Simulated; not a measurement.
`[F][Ga]([F])[I]` + `C[SeH]` → `C[Se][Ga]([F])[F]` + HI at 500 K and 1 bar (ligand exchange at a Ga–I bond).

Calculated with an electronic-structure code (gas phase, PBE0-D4/def2-TZVP geometries, no zero-point term in ΔE). CBS: MP2 limit from def2 TZ/QZ plus the TZ coupled-cluster correction, frozen cores. def2 core potentials past Kr. For Ga, I, Se outer-core shells are correlated without core-valence functions, which leaves a few kJ/mol of doubt a bond. Scalar relativity is left out up to krypton. One conformer a species, not always the lowest.

| species | CCSD(T)/CBS energy (Eh) | H − E (kJ/mol) | S (J/(mol·K)) |
| --- | --- | --- | --- |
| `[F][Ga]([F])[I]` | -2421.09887 | 44.7 | 371.3 |
| `C[SeH]` | -2441.15625 | 142.1 | 299.3 |
| `C[Se][Ga]([F])[F]` | -4564.21286 | 158.2 | 458.1 |
| HI | -298.03592 | 28.6 | 221.6 |

H − E and S are ideal-gas, rigid-rotor, harmonic terms from PBE0-D4/def2-TZVP, for one conformer and one mirror image of each species. 1 Eh = 2625.50 kJ/mol, R = 8.31446 J/(mol·K).

Problem. By hand: ΔE, ΔH, ΔS and ΔG.

Solution. ΔE = (-4564.21286) + (-298.03592) − (-2421.09887) − (-2441.15625) = 0.00634 Eh = 16.6 kJ/mol. Δ(H − E) = 158.2 + 28.6 − 44.7 − 142.1 = 0.0, so ΔH = 16.6 kJ/mol. ΔS = 458.1 + 221.6 − 371.3 − 299.3 = 9.1 J/(mol·K). ΔG = 16.6 − 500 × (9.1)/1000 = 12.1 kJ/mol.

Problem. By hand: the equilibrium constant, and the temperature at which ΔG would vanish if ΔH and ΔS stayed fixed.

Solution. log₁₀ K = −ΔG/(RT ln 10) = -1.3. ΔG = 0 at ΔH/ΔS = 1824 K, though so small a ΔS makes that figure unsure.

The number of gas molecules stays the same, so ΔS is small and ΔH decides. A doubt of 5 kJ/mol in ΔE shifts log₁₀ K by 0.5 here. Other conformers and mirror images would add mixing entropy, several J/(mol·K) or more a flexible species. Modes under 60 cm⁻¹, often nearly free rotors, make the harmonic entropy too high. These are equilibria of isolated gas molecules and say nothing of rates. Largest T1 diagnostic: 0.013 (customary marks: 0.02 for closed shells, 0.045 for open ones).

Wall-clock times of runs on species here (2 to 8 atoms): PBE0-D4/def2-TZVP relaxation (4 runs), 2 to 43 s each; PBE0-D4/def2-TZVP vibrational analysis (4 runs), 3.6 s to 3 min each. They ran on 2 to 4 threads of Arm Neoverse V1 or Arm Neoverse V2 (where recorded). Some hosts were shared, and the program was a development build.
